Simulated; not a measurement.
Reactions of `[NH2][AlH][CH]=O`.

Program: an electronic-structure code. Geometries: PBE0-D4/def2-TZVP. ΔE: electronic, gas phase. CCSD(T)/CBS adds triple-zeta CCSD(T) − MP2 to the extrapolated MP2 energy (def2 sets, frozen cores). This one scheme is used for every species. Functionals use def2-TZVPP. B3LYP here is the variant with VWN-RPA as its local correlation; programs differ in this. Each species was taken in one conformer, which may not be the lowest.

| reaction | MP2/CBS(def2) (kJ/mol) | revPBE-D4 (kJ/mol) | B3LYP-D4 (kJ/mol) |
| --- | --- | --- | --- |
| `[NH2][AlH][CH]=O` + `CCN` → `CC(N)C=O` + `[NH2][AlH2]` | -21 | -15 | -14 |
| `[NH2][AlH][CH]=O` + CH₄ → `[CH3][AlH][CH]=O` + NH₃ | 109 | 103 | 111 |
| `[NH2][AlH][CH]=O` + `S=CS` → `O=CSC=S` + `[NH2][AlH2]` | -24 | -32 | -22 |
| `[NH2][AlH][CH]=O` → `N=C[O][AlH2]` | -33 | -32 | -36 |
| `[NH2][AlH][CH]=O` + H₂O → `[NH2][AlH][OH]` + `C=O` | -157 | -138 | -152 |

(1) Give the CCSD(T)/CBS values in the same order. (Best estimate.)

Largest T1 diagnostic: 0.019, for `O=CSC=S`.

Answers

(1) The program gave: -18, 106, -18, -33, -151 kJ/mol.

Wall times of runs on species here: PBE0-D4/def2-TZVP vibrational analysis (13 runs), 0.8 s to 2.2 min each. They ran on 2 to 4 threads of various AMD EPYC, Arm Neoverse and Intel Xeon processors (where recorded). Some shared hosts; development build.
